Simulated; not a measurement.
Reaction R1 → P1, each structure at its B3LYP-D3(BJ)/def2-TZVP stationary point, reached from a drawn start; harmonic modes at that level show minima.
R1, BFH6OSi (SMILES BO[SiH3].F) (charge 0, multiplicity 1, Z-matrix in Å and degrees):
```
O
B 1 1.3594
H 2 1.1905 1 117.66
H 2 1.1949 3 122.94 1 -180.00
Si 1 1.6851 2 130.91 3 -179.98
H 5 1.4737 1 107.15 2 120.39
H 5 1.4737 6 111.06 1 -116.72
H 5 1.4768 6 111.35 7 -124.73
H 1 1.7345 2 115.74 3 0.06
F 9 0.9403 1 172.27 2 179.75
```
P1, BFH6OSi (SMILES BO.F[SiH3]) (charge 0, multiplicity 1):
```xyz
10

Si    -1.48992     0.89531     0.80295
F     -0.07055     0.44870     1.44608
H     -1.20837     1.83271    -0.29912
H     -2.16721    -0.32181     0.32086
H     -2.26228     1.54824     1.87748
O      1.99701    -0.89767    -0.02580
B      1.41416    -0.98609    -1.23473
H      1.44597    -0.46029     0.63797
H      0.31135    -0.54592    -1.41587
H      2.02984    -1.51328    -2.10983
```

P less R. No zero-point or thermal terms. One arrangement of each flexible species, with no search for the lowest. No counterpoise correction.

Correlated levels freeze the cores.

Run with an electronic-structure code (Gaussian basis) for Hartree–Fock, density functionals and correlated methods. Each number belongs to the level named beside it.

Total energies in hartree:

```
structure  PBE/def2-TZVPPD  PBE0/def2-TZVPPD  CCSD(T)/aug-cc-pV(T+d)Z
---------  ---------------  ----------------  -----------------------
R1             -492.798549       -492.840065              -492.409728
P1             -492.812352       -492.853503              -492.422433
```

**Question.** Work out the reaction energy at each level in kJ/mol (1 hartree = 2625.49964 kJ/mol), and say how far PBE/def2-TZVPPD lies from CCSD(T)/aug-cc-pV(T+d)Z.

**Answer.** 
- PBE/def2-TZVPPD: (-492.812352) − (-492.798549) = -0.013803 hartree = -36.2 kJ/mol
- PBE0/def2-TZVPPD: (-492.853503) − (-492.840065) = -0.013438 hartree = -35.3 kJ/mol
- CCSD(T)/aug-cc-pV(T+d)Z: (-492.422433) − (-492.409728) = -0.012705 hartree = -33.4 kJ/mol
PBE/def2-TZVPPD less CCSD(T)/aug-cc-pV(T+d)Z: about -3 kJ/mol. CCSD(T)/aug-cc-pV(T+d)Z is the level counted from, the highest shown, and no exact or measured value.

The program is an electronic-structure code.
